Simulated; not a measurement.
All-electron atom: the iron ion Fe4+ in [Ar] 3d4.

Method: scalar-relativistic Kohn-Sham, r2SCAN, spin-unpolarised, spherical densities, finite nucleus; meta-GGA in the generalised Kohn-Sham scheme; Fermi nuclear charge, rms radius 3.7377 fm; computed with a radial shooting solver on a logarithmic mesh with Libxc functionals.

Energy parts (hartree):
| part | energy |
|---|---|
| total | -1268.52532 |
| kinetic | 1283.88946 |
| electron-nucleus | -2984.93415 |
| Hartree | 486.55284 |
| exchange-correlation | -54.03347 |

Orbitals (lengths in bohr, moments of r in powers of bohr; <r^-3> diverges for s and p1/2):
orbital  occ.  eigenvalue (hartree)       <r^4>  <r^-3>
1s          2             -260.3439  0.00005451       -
2s          2             -32.73638     0.01227       -
2p          6             -28.17277    0.009434   481.2
3s          2              -5.72245      0.8327       -
3p          6              -4.40275       1.084   63.01
3d          4              -2.32245       2.241   6.293

The highest occupied level is 3d at -63.197 eV. The electron density at the nucleus is 1.52e+04 e/bohr^3 (large components only). The density falls to 0.001 e/bohr^3 at r = 2.50 bohr. For comparison, the ionisation energy in NIST's Atomic Spectra Database is 75.0 eV (semi-empirical). In exact Kohn-Sham theory the highest level is minus the ionisation energy, but local and semilocal functionals leave it too shallow, through self-interaction and a potential that decays too fast; potentials with the right tail come closer.

Beside tabulated values, note that spin-unpolarised runs miss the spin-polarisation part of the exchange energy of open shells.

Time and hardware: the run behind this took 0.06 s (wall time) on one thread of Arm Neoverse V2. The host was shared with other jobs, which can slow a run.
